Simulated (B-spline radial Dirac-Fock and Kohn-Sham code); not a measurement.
# Auger parameter of astatine: the L3 level and its strongest L3-MM line

The computed values come from a radial B-spline solver: Dirac-Fock energy differences between relaxed states, corrected for Breit and QED terms. The modified Auger parameter α′ is the binding energy plus the kinetic energy of the Auger electron; it does not depend on the energy zero. For free ions it tends to fall with charge, since less charge screens the final holes.

```tsv
species	configuration	binding 2p3/2 (eV)	Auger line	kinetic (eV)	α′ (eV)
At⁻	[Xe] 4f14 5d10 6s2 6p6	14205.8	M4M5 J=4	8429.0	22634.9
At	[Xe] 4f14 5d10 6s2 6p5	14214.4	M4M5 J=4	8418.8	22633.3
At⁺	[Xe] 4f14 5d10 6s2 6p4	14224.3	M4M5 J=4	8407.6	22632.0
At²⁺	[Xe] 4f14 5d10 6s2 6p3	14235.2	M4M5 J=4	8395.6	22630.8
At³⁺	[Xe] 4f14 5d10 6s2 6p2	14247.1	M4M5 J=4	8382.8	22629.8
At⁴⁺	[Xe] 4f14 5d10 6s2 6p1	14259.8	M4M5 J=4	8369.2	22629.0
At⁵⁺	[Xe] 4f14 5d10 6s2	14273.2	M4M5 J=4	8355.0	22628.2
At⁵⁺ (Watson 3 Å)	[Xe] 4f14 5d10 6s2	14249.2	M4M5 J=4	8379.0	22628.2
At⁶⁺	[Xe] 4f14 5d10 6s1	14288.9	M4M5 J=4	8338.6	22627.4
At⁷⁺	[Xe] 4f14 5d10	14305.3	M4M5 J=4	8321.5	22626.8
At⁷⁺ (Watson 3 Å)	[Xe] 4f14 5d10	14271.7	M4M5 J=4	8355.1	22626.8
```

Time and hardware: 3 of the runs behind this needed 58 to 90 s of wall time each, on one thread of Arm Neoverse V1 or Intel Xeon Platinum 8259CL (Skylake/Cascade Lake). The hosts were shared with other jobs.
